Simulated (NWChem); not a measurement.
System: AlH₄OF; SMILES of its parts O.[AlH2][F]

Input file for NWChem:

```
start job
memory heap 200 mb stack 900 mb global 1100 mb
geometry units angstroms noautoz
  Al     0.691948    -0.216449     0.036932
  H      1.450695    -0.322727     1.425106
  H      1.431286     0.044885    -1.352358
  F     -0.770281    -1.081226    -0.066935
  O     -0.436612     1.450195     0.134685
  H     -1.315806     1.036854     0.080629
  H     -0.361575     2.048397    -0.621035
end
basis spherical
  * library 6-31+g*
end
dft
  xc xpbe96 cpbe96
  iterations 150
  vectors input atomic output neutral.movecs
end
task dft energy
charge 1
dft
  odft
  mult 2
  vectors input atomic output cation.movecs
end
task dft energy
charge -1
dft
  odft
  mult 2
  vectors input atomic output anion.movecs
end
task dft energy
```

All runs use the structure optimised with PBE0/def2-SVP.

Ions are spin-unrestricted doublets at the neutral geometry; other ion states weren't tried.

Task: Predict the main results of this run. (PBE/6-31+G* (spherical d), vertical spin-unrestricted ions.) Quantities: vertical ionisation energy, ΔSCF (eV); −ε(HOMO) (eV).

Result: The vertical ionisation energy, ΔSCF (eV) comes out as 10.13. The −ε(HOMO) (eV) comes out as 6.62.
